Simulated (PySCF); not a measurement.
Isomers of C2H10Si2, mass 90.032 u with the commonest isotopes. Method used: PBE0-D3(BJ)/def2-SVP geometry optimisation, gas phase in PySCF 2.14.0. One conformer each, none proved a minimum here; rigid rotors.

Question: Order these by radius of gyration √(Σ m r²/M), smallest first.
A. `[CH3:1][SiH2:2][CH2:3][SiH3:4]` with C1–Si2–C3–Si4 -61°
B. `[CH3:1][SiH2:2][SiH2:3][CH3:4]` with C1–Si2–Si3–C4 -177°
C. `[SiH3:1][CH2:2][CH2:3][SiH3:4]` with Si1–C2–C3–Si4 180°

Answer: A (1.786 Å), B (1.863 Å), C (2.058 Å).

Question: Order these by rotational constant B, smallest first.
A. `[SiH3:1][CH2:2][CH2:3][SiH3:4]` with Si1–C2–C3–Si4 180°
B. `[CH3:1][SiH2:2][CH2:3][SiH3:4]` with C1–Si2–C3–Si4 -61°
C. `[CH3:1][SiH2:2][SiH2:3][CH3:4]` with C1–Si2–Si3–C4 -177°

Answer: A (1397 MHz), C (1866 MHz), B (2164 MHz).

Question: Order these by rotational constant A, smallest first.
A. `[CH3:1][SiH2:2][CH2:3][SiH3:4]` with C1–Si2–C3–Si4 -61°
B. `[CH3:1][SiH2:2][SiH2:3][CH3:4]` with C1–Si2–Si3–C4 -177°
C. `[SiH3:1][CH2:2][CH2:3][SiH3:4]` with Si1–C2–C3–Si4 180°

Answer: A (7296 MHz), B (9932 MHz), C (17793 MHz).

```tsv
SMILES	point group	Ia (u·Å²)	Ib (u·Å²)	Ic (u·Å²)	κ	μa (D)	μb (D)	μc (D)
C[SiH2][SiH2]C	near C2h	50.89	270.84	303.51	-0.95	0.01	0.00	0.04
[SiH3]CC[SiH3]	C2h	28.40	361.79	372.11	-1.00	0.00	0.00	0.00
C[SiH2]C[SiH3]	C1	69.26	233.51	271.76	-0.89	0.25	0.01	0.68
```

Timing: 3 timed runs behind this (PBE0-D3(BJ)/def2-SVP geometry optimisation; inputs of 14 atoms) took 22 to 30 s of wall time each, on one thread of Arm Neoverse V1 (where recorded). Some hosts were shared with other jobs.
